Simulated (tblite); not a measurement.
Compound: C₆H₇F₂ (doublet state).
SMILES with atom numbers: `[CH2:1]=[C:2]=[C:3][C@@H:4]([CH3:5])[CH:6]([F:7])[F:8]` (hydrogens: H9, H10 on C1; H11 on C4; H12, H13, H14 on C5; H15 on C6)
Bond orders are those of one Lewis drawing.

Computed with GFN2-xTB (tblite), gas phase: L-BFGS steps from a force-field or distance-geometry start until the largest atomic force falls under 0.01 eV/Å.

Step 15: E = -700.6436 eV
```
atom  x, y, z in Å  |  force x, y, z in eV/Å
C1      3.1840   -0.6023   -0.4555    0.042   0.012  -0.187
C2      1.8789   -0.5252   -0.1305    0.324  -0.022   0.019
C3      0.6953   -0.4966    0.2043   -0.038  -0.124  -0.016
C4     -0.6653   -0.0658   -0.0712    0.078   0.053  -0.152
C5     -1.8687   -0.8998    0.3809    0.019   0.137   0.004
C6     -0.7996    1.4091    0.3074   -0.221   0.235   0.014
F7      0.2849    2.1308   -0.0729   -0.110  -0.109   0.022
F8     -1.8465    1.9259   -0.3791   -0.237   0.229  -0.221
H9      3.8359    0.2562   -0.3896   -0.179  -0.070   0.192
H10     3.5762   -1.4498   -0.9953   -0.084  -0.063   0.155
H11    -0.7204   -0.0430   -1.1639   -0.017  -0.088  -0.382
H12    -2.7374   -0.5079   -0.1456   -0.081  -0.045   0.047
H13    -1.7433   -1.9423    0.0858    0.086   0.146   0.175
H14    -2.0749   -0.8232    1.4475    0.250  -0.099  -0.016
H15    -1.0036    1.6420    1.3557    0.167  -0.194   0.346
```

Step 16: E = -700.6682 eV
```
atom  x, y, z in Å  |  force x, y, z in eV/Å
C1      3.1877   -0.6016   -0.4681   -0.006  -0.017  -0.056
C2      1.8820   -0.5231   -0.1445    0.328  -0.024  -0.020
C3      0.6961   -0.4911    0.1777   -0.085  -0.113   0.083
C4     -0.6682   -0.0614   -0.0761   -0.018   0.043  -0.240
C5     -1.8733   -0.8966    0.3830    0.140   0.133   0.002
C6     -0.8107    1.4164    0.3107   -0.138   0.015  -0.037
F7      0.2771    2.1309   -0.0733   -0.164  -0.034   0.068
F8     -1.8580    1.9251   -0.3862   -0.118   0.229   0.001
H9      3.8434    0.2478   -0.3701   -0.132  -0.015   0.146
H10     3.5894   -1.4592   -0.9795   -0.071  -0.084   0.088
H11    -0.7267   -0.0464   -1.1723   -0.062  -0.019  -0.270
H12    -2.7430   -0.4990   -0.1462    0.020  -0.147   0.172
H13    -1.7388   -1.9426    0.0935    0.015   0.245   0.164
H14    -2.0610   -0.8201    1.4562    0.188  -0.083  -0.144
H15    -1.0004    1.6288    1.3733    0.104  -0.129   0.042
```

Step 17: E = -700.6842 eV
```
atom  x, y, z in Å  |  force x, y, z in eV/Å
C1      3.1901   -0.6010   -0.4786   -0.031  -0.039   0.041
C2      1.8848   -0.5208   -0.1566    0.213  -0.034  -0.001
C3      0.6974   -0.4901    0.1639   -0.097  -0.048   0.052
C4     -0.6691   -0.0574   -0.0845   -0.061   0.025  -0.252
C5     -1.8724   -0.8915    0.3845    0.173   0.103  -0.015
C6     -0.8207    1.4209    0.3117   -0.054  -0.128  -0.077
F7      0.2696    2.1303   -0.0720   -0.174   0.050   0.078
F8     -1.8686    1.9284   -0.3900   -0.014   0.199   0.164
H9      3.8469    0.2424   -0.3528   -0.090   0.004   0.099
H10     3.5973   -1.4685   -0.9666   -0.055  -0.074   0.045
H11    -0.7332   -0.0489   -1.1840   -0.059   0.027  -0.148
H12    -2.7456   -0.4961   -0.1428    0.051  -0.168   0.215
H13    -1.7356   -1.9381    0.1011   -0.002   0.216   0.121
H14    -2.0485   -0.8189    1.4599    0.159  -0.039  -0.154
H15    -0.9968    1.6172    1.3851    0.040  -0.093  -0.168
```

Step 18: E = -700.6998 eV
```
atom  x, y, z in Å  |  force x, y, z in eV/Å
C1      3.1920   -0.6009   -0.4896    0.021  -0.065   0.124
C2      1.8872   -0.5176   -0.1734   -0.039  -0.047   0.072
C3      0.6982   -0.4896    0.1511   -0.024   0.031  -0.058
C4     -0.6702   -0.0531   -0.0984   -0.057   0.007  -0.197
C5     -1.8670   -0.8842    0.3858    0.146   0.049  -0.026
C6     -0.8315    1.4224    0.3108    0.031  -0.195  -0.105
F7      0.2587    2.1310   -0.0688   -0.133   0.143   0.057
F8     -1.8806    1.9345   -0.3894    0.058   0.152   0.277
H9      3.8503    0.2362   -0.3308   -0.072  -0.016   0.038
H10     3.6059   -1.4807   -0.9506   -0.053  -0.018   0.018
H11    -0.7426   -0.0506   -1.1995   -0.037   0.063  -0.058
H12    -2.7464   -0.4960   -0.1339    0.024  -0.137   0.204
H13    -1.7326   -1.9293    0.1106    0.016   0.086   0.048
H14    -2.0326   -0.8169    1.4612    0.150   0.027  -0.090
H15    -0.9931    1.6026    1.3930   -0.029  -0.077  -0.303
```

Task: Estimate the geometry and energy of step 19. (The exact step hangs on the optimiser's Hessian estimate; all steps are aligned on step 18, rigid shifts and turns removed.)

Result: E = -700.7133 eV, largest force 0.327 eV/Å
```
atom  x, y, z in Å  |  force x, y, z in eV/Å
C1      3.1969   -0.6028   -0.4961    0.020  -0.083   0.190
C2      1.8897   -0.5149   -0.1919   -0.217  -0.063   0.137
C3      0.6991   -0.4883    0.1354    0.051   0.097  -0.176
C4     -0.6721   -0.0498   -0.1143   -0.004  -0.002  -0.131
C5     -1.8599   -0.8766    0.3873    0.081  -0.025  -0.026
C6     -0.8409    1.4200    0.3083    0.089  -0.152  -0.116
F7      0.2451    2.1352   -0.0645   -0.052   0.202   0.015
F8     -1.8921    1.9416   -0.3823    0.067   0.101   0.300
H9      3.8558    0.2288   -0.3091   -0.065  -0.038  -0.011
H10     3.6167   -1.4927   -0.9344   -0.061   0.036   0.004
H11    -0.7554   -0.0494   -1.2153   -0.010   0.076  -0.016
H12    -2.7467   -0.4980   -0.1209   -0.036  -0.076   0.152
H13    -1.7317   -1.9200    0.1204    0.053  -0.074  -0.026
H14    -2.0167   -0.8135    1.4614    0.161   0.089   0.012
H15    -0.9920    1.5883    1.3940   -0.077  -0.087  -0.306
```

The energy changes by -0.0135 eV. The first-order estimate −F·Δx gives -0.0183 eV and the mean of the old and new forces, exact on a quadratic surface, -0.0135 eV. The step makes an angle of 66° with the force vector and moves no atom by more than 0.024 Å.

The cost below is that of the whole relaxation. Time: 0.54 s. Hardware: one thread of an Arm Neoverse V1, shared host.
